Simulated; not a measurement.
Reactions of B$_{2}$GaH$_{5}$Si (`[GaH2][B]1B[SiH2]1`).

Calculated with an electronic-structure code (gas phase, PBE0-D4/def2-TZVP geometries, no zero-point term in ΔE). CCSD(T)/CBS is the MP2 limit (def2-TZVPP, def2-QZVPP) plus CCSD(T) − MP2 in def2-TZVPP, frozen cores. This one scheme is used for every species. Functionals use def2-TZVPP. B3LYP here is the variant with VWN-RPA as its local correlation; programs differ in this. For Ga, Se outer-core shells are correlated without core-valence functions, which leaves a few kJ/mol of doubt a bond. Scalar relativity is left out up to krypton. One conformer a species, not always the lowest. Close contacts that the SMILES don't draw, and that count in the energies: Ga···O 2.21 Å in `OB[NH][GaH2]`.

```
                                                             reaction  CCSD(T)/CBS(def2) (kJ/mol)
          `[GaH2][B]1B[SiH2]1` + SiH₄ → `[SiH3]B1B[SiH2]1` + `[GaH3]`                          27
                `[GaH2][B]1B[SiH2]1` + NH₃ → `NB1B[SiH2]1` + `[GaH3]`                           ?
                  `[GaH2][B]1B[SiH2]1` + H₂ → `B1B[SiH2]1` + `[GaH3]`                           ?
          `[GaH2][B]1B[SiH2]1` + `C=N` → `C=[N][GaH2]` + `B1B[SiH2]1`                          13
           `[GaH2][B]1B[SiH2]1` + CH₃SH → `C[S][GaH2]` + `B1B[SiH2]1`                         -59
                `[GaH2][B]1B[SiH2]1` + H–F → `FB1B[SiH2]1` + `[GaH3]`                         -70
                `[GaH2][B]1B[SiH2]1` + CH₄ → `CB1B[SiH2]1` + `[GaH3]`                          47
`[GaH2][B]1B[SiH2]1` + `N#C[SiH3]` → `N#C[SiH2][GaH2]` + `B1B[SiH2]1`                          25
           `[GaH2][B]1B[SiH2]1` + H₂Se → `[GaH2][SeH]` + `B1B[SiH2]1`                           ?
         `[GaH2][B]1B[SiH2]1` + `NBO` → `OB[NH][GaH2]` + `B1B[SiH2]1`                           1
```

(1) Fill in the missing values. (An estimate is asked.)

Largest T1 diagnostic: 0.017, for `C=[N][GaH2]`.

## Answers

(1) Computed: `[GaH2][B]1B[SiH2]1` + NH₃ → `NB1B[SiH2]1` + `[GaH3]`: -51.4 kJ/mol; `[GaH2][B]1B[SiH2]1` + H₂ → `B1B[SiH2]1` + `[GaH3]`: +28.3 kJ/mol; `[GaH2][B]1B[SiH2]1` + H₂Se → `[GaH2][SeH]` + `B1B[SiH2]1`: -76.9 kJ/mol.

Wall times of runs on species here (2 to 10 atoms): PBE0-D4/def2-TZVPP single point (22 runs), 0.05 to 7 s each on 2 to 4 threads; PBE0-D4/def2-TZVP relaxation (22 runs), 0.15 s to 2.6 min each on 2 to 4 threads; CCSD(T)/def2-QZVPP single point (12 runs), 0.15 to 58 s each on 2 to 4 threads, plus one NVIDIA H100 GPU for 2 of the runs; PBE0-D4/def2-TZVP vibrational analysis (21 runs), 0.15 s to 4.7 min each on 2 to 4 threads. They ran on various AMD EPYC, Arm Neoverse and Intel Xeon processors (where recorded). Some hosts and some GPUs were shared with other jobs. The program was a development build.
